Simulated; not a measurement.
The numbers below are computed, except where a source is named.
K4+, 15 electrons, occupied as [He] 2s2 2p4 3s2 3p5 (not the ground configuration). Code: a radial shooting solver on a logarithmic mesh with Libxc functionals. Model: scalar-relativistic Kohn-Sham, BLYP, spin-unpolarised, spherical densities, finite nucleus; Fermi nuclear charge, rms radius 3.4349 fm.

Normalised radial functions P(r) = r R(r), r in bohr:

```
   r/bohr * 1s, o 2p, + 3p (the largest magnitude, 3.16, reaches the edge; | marks zero, & curves that meet)
 0.005263                             &      *
 0.006637                             &       *
  0.00837                             &         *
  0.01056                             &           *
  0.01331                             &              *
  0.01679                             &                *
    0.021                             +o                  *
  0.02649                             +o                    *
   0.0334                             |+o                      *
  0.04212                             |+o                       *
  0.05312                             |+ o                       *
    0.067                             | +  o                    *
  0.08382                             |  +  o                 *
   0.1057                             |  +    o           *
   0.1333                             |   +      o   *
   0.1681                             |    +    *  o
    0.212                             |    +*       o
   0.2674                             |  *+         o
   0.3345                             |*+          o
   0.4218                             &          o
    0.532                          +  *       o
   0.6709                       +     *    o
   0.8461                     +       * o
    1.059                    +        *o
    1.335                      +      &
    1.684                        +    &
    2.123                          +  &
    2.677                            +&
    3.377                             &
```

1s: eigenvalue -3685.7 eV, 0 radial nodes, <r> = 0.0809 bohr, 90 % of the charge inside 0.145 bohr. 2p: eigenvalue -405.37 eV, 0 radial nodes, <r> = 0.332 bohr, 90 % of the charge inside 0.544 bohr. 3p: eigenvalue -80.788 eV, 1 radial node at r = 0.419 bohr, <r> = 1.13 bohr, 90 % of the charge inside 1.71 bohr.

Run time: the run behind this took 0.05 s of wall time on one thread (processor not recorded).
